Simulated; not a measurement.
Wavefunction ladder for `Cl[SiH]1CO[SiH2]1`

```xyz
10

Cl    2.560   -1.314    0.015
Si    1.153    0.185    0.082
C    -0.241    0.058   -1.228
O    -1.395    0.083   -0.360
Si   -0.857   -0.077    1.218
H     1.893    1.472    0.094
H    -0.215   -0.874   -1.801
H    -0.298    0.893   -1.932
H    -1.424    0.978    2.099
H    -1.176   -1.403    1.814
```

Charge 0, multiplicity 1. Geometry: relaxed with PBE0-D4/def2-TZVP. Frozen core, restricted reference, the Gaussian-basis code of the program. CBS rows extrapolate triple and quadruple zeta; past MP2 they add the triple-zeta difference.

```
     basis      HF (Eh)  MP2 corr.  CCSD corr.       (T)  CCSD(T) total
def2-TZVPP  -1153.14308   -0.82545    -0.87845  -0.03667    -1154.05820
def2-QZVPP  -1153.17924   -0.89358           –         –              –
 CBS(def2)  -1153.18422   -0.94405    -0.99705     as TZ    -1154.21794
```

Wall times of runs on this molecule (10 atoms): PBE0-D4/def2-TZVPP single point, 4.2 s; CCSD(T)/def2-TZVPP single point, 2.6 min. They ran on 4 threads of Arm Neoverse V1. The hosts were shared, and the program was a development build.
